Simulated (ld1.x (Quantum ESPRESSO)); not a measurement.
# Transferability test, PAW potential for Am (Z = 95)

Am, PAW, made with ld1.x (Quantum ESPRESSO) 7.5 (PBE, scalar-relativistic). Core [Xe] 4f14 5d10, reference 5f7 6s2 6p6 6d0 7s0 7p0 (charge +2). Waves: 6s (bound): rcut 2.05, rcutus 2.60 bohr; 7s (bound, empty): rcut 2.05, rcutus 2.60 bohr; 6p (bound): rcut 2.20, rcutus 2.95 bohr; 7p (bound, empty): rcut 2.20, rcutus 2.95 bohr; 6d (bound, empty): rcut 2.80, rcutus 3.30 bohr; 6d channel at 1.8 Ry: rcut 2.80, rcutus 3.30 bohr; 5f (bound): rcut 1.10, rcutus 1.55 bohr; 5f channel at 0.6 Ry: rcut 1.10, rcutus 1.55 bohr. Local part: all-electron potential smoothed inside 1.45 bohr (lloc = -1). Core correction: Bessel-smoothed model core inside 1.45 bohr. Augmentation charge: BESSEL, radius 1.20 bohr.

Energies are relative to the spin-unpolarised reference configuration 5f7 6s2 6p6 6d0 7s0 7p0; without spin polarisation the order of configurations can differ from experiment. Not all tests gave a result: test run stopped at test 7 of 7 (negative rho), 1 before it not solved. Left out of the table: 5f6 6s2 6p6 6d0 7s0 7p0 (solver errors, printed error -1658 eV).

Its overlap operator is not positive definite in a basis up to 400 Ry (lowest eigenvalue p -0.35), so the file is unfit for use: the generalised eigenproblem breaks down once the basis is large enough, and its test numbers describe a broken file.

| valence configuration | charge | ΔE all-electron (eV) | error AE − PS (meV) |
| --- | --- | --- | --- |
| 5f7 6s2 6p6 6d0 7s2 7p0 | 0 | -18.267 | -18 |
| 5f7 6s2 6p6 6d0 7s1 7p0 | +1 | -11.876 | -1.3 |
| 5f7 6s2 6p6 6d0 7s0 7p2 | 0 | -11.903 | -5363 |
| 5f8 6s2 6p6 6d0 7s0 7p0 | +1 | -10.260 | -327 |
| 5f7 6s2 6p5 6d0 7s2 7p0 | +1 | 9.208 | -130 |

These tests converged, but a pseudo level misses the all-electron one widely, so the file describes the atom poorly there or has found another state: 5f7 6s2 6p6 6d0 7s0 7p2: 6s by 5.1 eV.

Note: ghost state, extra bound levels that the all-electron valence spectrum of the same l lacks: s at -135.9 eV (p not tested). A true bound ghost makes a file unfit for plane-wave use.

Time and hardware: the run behind this took 3.9 s on one thread (processor not recorded).
